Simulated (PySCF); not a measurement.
Input for PySCF (the C9H11 trication, set as a closed-shell singlet, which may not be its ground state):
```python
from pyscf import gto, scf, mp

mol = gto.Mole()
mol.atom = '''
    C    -0.799341    2.700150   -0.409669
    C    -0.416402    1.406593   -0.213409
    C    -1.394587    0.382993    0.027566
    C    -1.011676   -0.923257    0.226004
    C    -1.995283   -2.011708    0.478465
    C     0.362508   -1.224540    0.185788
    C     1.362473   -0.261726   -0.046218
    C     2.791509   -0.677920   -0.070393
    C     0.972568    1.042575   -0.243854
    H    -1.839301    2.990619   -0.389947
    H    -0.076747    3.481736   -0.592043
    H    -2.437872    0.660482    0.049736
    H    -1.909602   -2.781648   -0.286850
    H    -3.013306   -1.634939    0.481918
    H    -1.794262   -2.485810    1.437983
    H     0.666645   -2.251909    0.341661
    H     2.952553   -1.426861   -0.844349
    H     3.448306    0.165519   -0.258977
    H     3.067892   -1.131024    0.880483
    H     1.705079    1.814871   -0.425299
'''
mol.basis = 'sto-3g'
mol.charge = 3
mol.spin = 0
mol.verbose = 4
mol.build()

mf = scf.RHF(mol)
mf.kernel()

pt = mp.MP2(mf)
pt.kernel()
print('E(MP2) = %.10f' % pt.e_tot)
```

### Question
Estimate the SCF-reference Mulliken (on the basis functions themselves) charges in atom order that MP2/STO-3G in PySCF returns for this input.

### Answer
C1 0.17, C2 -0.02, C3 0.24, C4 0.18, C5 -0.20, C6 0.02, C7 0.18, C8 -0.20, C9 0.24, H10 0.25, H11 0.25, H12 0.27, H13 0.21, H14 0.16, H15 0.21, H16 0.22, H17 0.21, H18 0.16, H19 0.21, H20 0.27

### Question
Predict the MP2 correlation energy from MP2/STO-3G.

### Answer
-0.4845 Eh

### Question
What is the computed SCF-reference HOMO energy (MP2/STO-3G)?

### Answer
-24.62 eV

### Question
Estimate the SCF-reference HOMO-LUMO gap that MP2/STO-3G returns for this input.

### Answer
6.31 eV

### Question
Estimate the total energy that MP2/STO-3G returns for this input.

### Answer
-342.1633 Eh

### Question
Predict the number of basis functions from MP2/STO-3G.

### Answer
56
